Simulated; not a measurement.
`[SiH3][O][Sn][Br]`. Total charge 0; spin multiplicity 1. Sn: def2 effective core potential.

Z-matrix (Å, degrees):
```
Si
O 1 1.642
H 1 1.487 2 111.0
H 1 1.487 2 108.3 3 119.4
H 1 1.487 2 111.0 3 -121.2
Sn 2 1.964 1 140.4 3 60.5
Br 6 2.536 2 97.5 1 -0.0
```

Q: List the harmonic frequencies (cm⁻¹, unscaled) at PBE0-D4/def2-TZVP. (Estimate.)

A: Computed: 57, 75, 89, 169, 237, 442, 724, 726, 949, 956, 956, 989, 2216, 2216, 2221.

Q: Is this a minimum?

A: Yes, all 15 modes are real.

Q: Give the ideal-gas thermochemistry at 298.15 K and 1 bar (rigid rotor, harmonic oscillator; point group Cs, symmetry number 1).

A: Zero-point energy 77.9 kJ/mol; H(298) − E = 98.6 kJ/mol; entropy 378.2 J/(mol·K), of which translation 177.5, rotation 124.0, vibration 76.7; G(298) − E = -14.1 kJ/mol. Modes under 100 cm⁻¹ are hindered rotations or soft bends, so the harmonic entropy is rough.

Q: And at 400, 500, 600, 800 and 1000 K?

A: 
| T (K) | H − E (kJ/mol) | S (J/mol/K) | G − E (kJ/mol) |
| --- | --- | --- | --- |
| 400 | 108.7 | 407.1 | -54.2 |
| 500 | 119.6 | 431.4 | -96.1 |
| 600 | 131.3 | 452.7 | -140.3 |
| 800 | 156.4 | 488.8 | -234.6 |
| 1000 | 183.3 | 518.7 | -335.4 |

Wall times of runs on this molecule (7 atoms): PBE0-D4/def2-TZVP relaxation, 1.7 min; PBE0-D4/def2-TZVP vibrational analysis, 2 min. They ran on 4 threads of Arm Neoverse V1. The hosts were shared with other jobs. The program was a development build.
